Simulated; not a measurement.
Reaction (substitution at a C–Sn bond): `[CH3][SnH]([CH3])[SiH3]` + `[OH][Al]([Cl])[Cl]` → `C[O][Al]([Cl])[Cl]` + `[CH3][SnH2][SiH3]`

Calculated with an electronic-structure code (gas phase, PBE0-D4/def2-TZVP geometries, no zero-point term in ΔE). CCSD(T)/CBS is the MP2 limit (def2-TZVPP, def2-QZVPP) plus CCSD(T) − MP2 in def2-TZVPP, frozen cores. Functionals use def2-TZVPP. B3LYP here is the variant with VWN-RPA as its local correlation; programs differ in this. def2 core potentials past Kr. For Sn outer-core shells are correlated without core-valence functions, which leaves a few kJ/mol of doubt a bond. Each species was taken in one conformer, which may not be the lowest.

`[CH3][SnH]([CH3])[SiH3]`:

Z-matrix (Å, degrees):
```
C
Sn 1 2.147
H 1 1.090 2 110.0
H 1 1.091 2 109.7 3 -119.8
H 1 1.090 2 110.4 3 120.2
C 2 2.147 1 108.8 3 61.9
Si 2 2.568 1 110.6 3 -59.8
H 2 1.718 1 108.6 3 179.9
H 6 1.090 2 110.0 1 -62.0
H 6 1.091 2 109.7 1 57.8
H 6 1.090 2 110.4 1 177.8
H 7 1.489 2 111.1 1 -180.0
H 7 1.489 2 110.4 1 60.3
H 7 1.489 2 111.1 1 -59.4
```

`[OH][Al]([Cl])[Cl]`:

```xyz
5

O     0.940   -0.444    0.822
Al   -0.334   -0.052   -0.195
Cl   -1.817   -1.462   -0.510
Cl   -0.448    1.802   -1.131
H     1.660    0.156    1.014
```

`C[O][Al]([Cl])[Cl]`:

Cartesian coordinates in Å:
```
C 0.930 0.278 -0.923
O 0.507 -0.244 0.307
Al -0.940 -0.373 1.119
Cl -2.699 0.362 0.287
Cl -0.972 -1.278 2.982
H 0.106 0.714 -1.497
H 1.388 -0.514 -1.522
H 1.682 1.055 -0.753
```

`[CH3][SnH2][SiH3]`:

Cartesian coordinates in Å:
```
C 1.189 0.697 -1.370
Sn 0.359 -0.857 -0.145
Si -1.439 0.081 1.425
H 1.953 0.280 -2.027
H 0.406 1.150 -1.977
H 1.641 1.464 -0.741
H -0.313 -2.065 -1.156
H 1.615 -1.582 0.765
H -2.535 0.706 0.637
H -2.022 -0.992 2.275
H -0.853 1.120 2.314
```

Task: Is it downhill or uphill in electronic energy at CCSD(T)/CBS, and by how much? (Best estimate.)

Result: The calculation gave: Uphill: ΔE = +0.94 eV.

Task: What do these levels give: PBE0-D4, B3LYP-D4, ωB97M-V, B2PLYP, PBE, PBE0, B3LYP, HF/def2-TZVPP, MP2/def2-QZVPP, SCS-MP2/def2-QZVPP, HF/CBS(def2), MP2/CBS(def2)? (Estimate.)

Result: Computed: PBE0-D4 0.83, B3LYP-D4 0.78, ωB97M-V 0.83, B2PLYP 0.83, PBE 0.81, PBE0 0.81, B3LYP 0.76, HF/def2-TZVPP 0.65, MP2/def2-QZVPP 1.01, SCS-MP2/def2-QZVPP 0.92, HF/CBS(def2) 0.65, MP2/CBS(def2) 1.04 eV.

Largest T1 diagnostic among the species: 0.012.

In def2-TZVPP, CCSD(T) changes the Hartree–Fock value by +0.22 eV (the triples alone add +0.03 eV) and MP2 changes it by +0.33 eV.

Wall-clock times of runs on species here (5 to 14 atoms): PBE0-D4/def2-TZVPP single point (4 runs), 1.8 to 2.9 s each on 2 to 4 threads, plus one NVIDIA H100 GPU for one of the runs; wB97M-V/def2-TZVPP single point (4 runs), 2.9 to 12 s each on 2 to 4 threads, plus one NVIDIA H100 GPU for one of the runs; PBE0-D4/def2-TZVP relaxation (4 runs), 9.6 to 22 s each on 2 to 4 threads, plus one NVIDIA H100 GPU for one of the runs; PBE0-D4/def2-TZVP vibrational analysis (3 runs), 37 s to 2 min each on 4 threads. They ran on AMD EPYC 7R13 or Arm Neoverse V1 (where recorded). Some hosts and some GPUs were shared with other jobs. The program was a development build.
